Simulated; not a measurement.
The same substitution along the group B, Al, In.

Isolated molecules relaxed with PBE0-D4/def2-TZVP; ΔE leaves out vibrations. CBS: MP2 limit from def2 TZ/QZ plus the TZ coupled-cluster correction, frozen cores. Functionals use def2-TZVPP. def2 core potentials past Kr. For In outer-core shells are correlated without core-valence functions, which leaves a few kJ/mol of doubt a bond. One conformer a species, not always the lowest.

```
                                                                 reaction  CCSD/CBS(def2) (kcal/mol)  PBE-D4 (kcal/mol)  CCSD(T)/CBS(def2) (kcal/mol)
                  `CCOB(F)F` + `CS[SiH](O)F` → `CO[SiH](F)SC` + `COB(F)F`                       16.6               15.9                          16.7
`CC[O][Al]([F])[F]` + `CS[SiH](O)F` → `CO[SiH](F)SC` + `C[O][Al]([F])[F]`                       16.4               16.1                          16.6
`CC[O][In]([F])[F]` + `CS[SiH](O)F` → `CO[SiH](F)SC` + `C[O][In]([F])[F]`                       18.1               17.5                          18.5
```

Largest T1 diagnostic: 0.017, for `C[O][In]([F])[F]`.

Wall-clock times of runs on species here: CCSD(T)/def2-TZVPP single point (8 runs), 13 s to 9.4 min each. They ran on 2 to 4 threads of various AMD EPYC and Arm Neoverse processors (where recorded), plus one NVIDIA H100 GPU for one of the runs. Some shared hosts and GPUs; development build.
